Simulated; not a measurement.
Which isomer of C3H7BO gives these data?

These gas-phase data were calculated for one isomer of C3H7BO at B3LYP-D3(BJ)/def2-SVP (harmonic, unscaled wavenumbers; equilibrium rotational constants with average atomic masses):

| Item | Value |
| --- | --- |
| rotational constants | 8.568, 4.325, 3.09 GHz |
| all wavenumbers above 1500 cm⁻¹ | 3267, 3166, 3152, 3098, 3030, 2662, 2557, 1735 |

Candidates:

(1) `BOC(=C)C`, a singlet
(2) `C=CB(C)O`, a singlet
(3) `B1CCCO1`, a singlet

Which structure fits?

Candidate (1). No mode falls between 3300 and 4000 cm⁻¹, where the O–H stretch of (2) would stand. 2 modes lie between 2350 and 2900 cm⁻¹, one for each B–H bond, while (3) has 1.

The same quantities for all candidates:

|  | rotational constants (GHz) | wavenumbers above 1500 cm⁻¹ | E above the lowest, B3LYP-D3(BJ)/def2-SVP (kcal/mol) |
| --- | --- | --- | --- |
| (1) | 8.568, 4.325, 3.09 | 3267, 3166, 3152, 3098, 3030, 2662, 2557, 1735 | 24.5 |
| (2) | 7.778, 3.757, 2.574 | 3842, 3204, 3127, 3115, 3098, 3095, 3018, 1689 | 0.0 |
| (3) | 7.635, 6.987, 3.99 | 3109, 3102, 3095, 3046, 3035, 3013, 2629, 1502 | 3.0 |

Each candidate is one conformer. Programs: an electronic-structure code.

Timing: 6 timed runs behind this (inputs of 12 atoms) took 25 s to 2.5 min of wall time each (median 79 s), on 2 threads of Intel Xeon at 2.7 GHz. Launch command: `dft run input.yaml --threads 2 --pin off --max-ram 4350MiB --events-out events.jsonl --progress --plain --runs-dir runs`. The hosts were shared with other jobs. The program was a development build.
